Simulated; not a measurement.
Program: an electronic-structure code.

Input:

```yaml
crystal:
  periodic: [false, false, false]
  atoms:
    - { symbol: Si, position_ang: [-0.734, 0.5286, -1.1164] }
    - { symbol: F, position_ang: [0.7797, 1.6917, -1.7278] }
    - { symbol: H, position_ang: [-0.5052, -0.0843, -2.417] }
    - { symbol: H, position_ang: [-1.3015, 1.819, -0.7563] }
    - { symbol: C, position_ang: [-1.7335, -0.7635, -0.1323] }
    - { symbol: H, position_ang: [1.3251, 1.1279, -0.819] }
    - { symbol: O, position_ang: [0.9708, 0.2326, 0.0113] }
    - { symbol: Si, position_ang: [1.6147, -0.2587, 1.4038] }
    - { symbol: H, position_ang: [-2.6633, -1.0072, -0.638] }
    - { symbol: H, position_ang: [-1.1799, -1.6898, -0.0103] }
    - { symbol: H, position_ang: [-1.9917, -0.4118, 0.8626] }
    - { symbol: H, position_ang: [3.0508, -0.3574, 1.1396] }
    - { symbol: H, position_ang: [1.3328, 0.7279, 2.4497] }
    - { symbol: H, position_ang: [1.0353, -1.555, 1.7502] }
magnetization:
  spin_polarized: true
basis:
  gaussian: { orbitals: STO-3G }
hamiltonian:
  xc: pbe0
md:
  timestep: -0.5
  n_steps: 25
  ensemble: nve
  temperature: 300.0
  initial_velocities: maxwell_boltzmann
  seed: 50062
```

Launched with:

```bash
$ dft run input.yaml --threads 1 --pin off --max-ram 2048MiB --backend cpu --events-out ev --progress --plain --runs-dir out
```

Task: What happens when this is run?

Result: The input was rejected before any iteration.

```
Error: invalid value for `md.timestep`: must be finite and > 0; got -0.5 fs
```

Cost: the PBE0/STO-3G dynamics run behind this (14 atoms in its input) lasted 0.03 s of wall time on one thread of Arm Neoverse V1. The host was shared, and the program was a development build.
